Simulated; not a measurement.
The numbers below are computed, except where a source is named.
Ionisation ladder of iodine, from I I to I XI. Each ion is in the ground configuration listed by NIST, and IE = E(next ion) - E(this ion). Code: a radial shooting solver on a logarithmic mesh with Libxc functionals. Model: scalar-relativistic Kohn-Sham, PBE, spin-polarised, spherical densities, point nucleus; open shells are filled with parallel spins first (spin-orbit coupling, left out, can overturn this in heavy ions).

| species | configuration | E (hartree) | IE, Delta-SCF (eV) | -e(HOMO) (eV) | HOMO | <r> HOMO (bohr) | IE, NIST (eV) | kind | error (eV) |
|---|---|---|---|---|---|---|---|---|---|
| I I | [Kr] 4d10 5s2 5p5 | -7116.40268 | 10.552 | 6.748 | 5p down | 2.49 | 10.451 | exp. | +0.101 |
| I II | [Kr] 4d10 5s2 5p4 | -7116.01488 | 18.639 | 14.494 | 5p down | 2.34 | 19.131 | exp. | -0.492 |
| I III | [Kr] 4d10 5s2 5p3 | -7115.32991 | 30.270 | 25.488 | 5p up | 2.20 | 29.57 | exp. | +0.700 |
| I IV | [Kr] 4d10 5s2 5p2 | -7114.21751 | 40.139 | 35.148 | 5p up | 2.11 | 40.36 | exp. | -0.218 |
| I V | [Kr] 4d10 5s2 5p1 | -7112.74245 | 50.322 | 45.202 | 5p up | 2.03 | 51.52 | exp. | -1.198 |
| I VI | [Kr] 4d10 5s2 | -7110.89313 | 74.976 | 69.012 | 5s | 1.74 | 74.4 | semi-emp. | +0.576 |
| I VII | [Kr] 4d10 5s1 | -7108.13780 | 88.575 | 82.380 | 5s up | 1.70 | 87.6 | semi-emp. | +0.965 |
| I VIII | [Kr] 4d10 | -7104.88273 | 151.14 | 139.82 | 4d | 0.895 | 150.8 | exp. | +0.3 |
| I IX | [Kr] 4d9 | -7099.32844 | 174.37 | 162.67 | 4d down | 0.876 | 171 | theory | +3.4 |
| I X | [Kr] 4d8 | -7092.92045 | 198.32 | 186.28 | 4d down | 0.858 | 197 | theory | +1.3 |
| I XI | [Kr] 4d7 | -7085.63237 | 222.92 | 210.57 | 4d down | 0.841 | 221 | theory | +2.0 |

Reference values: NIST Atomic Spectra Database (exp. = measured, semi-emp. = semi-empirical, theory = theoretical value adopted there). Errors are taken from the NIST values before rounding. The ionisation energy per charge of the ion left behind rises most, in proportion, at I VIII ([Kr] 4d10), from 12.654 to 18.892 eV. Against the entries that are not theoretical the mean signed error is 0.0 % and the largest -2.6 %. Open shells are spherical and high-spin; term and fine-structure splittings are not resolved. Spin-orbit splitting is averaged out at the scalar-relativistic level.

Cost: 12 timed runs behind this took 0.2 to 3.4 s of wall time each (median 0.23 s), on one thread (processor not recorded).
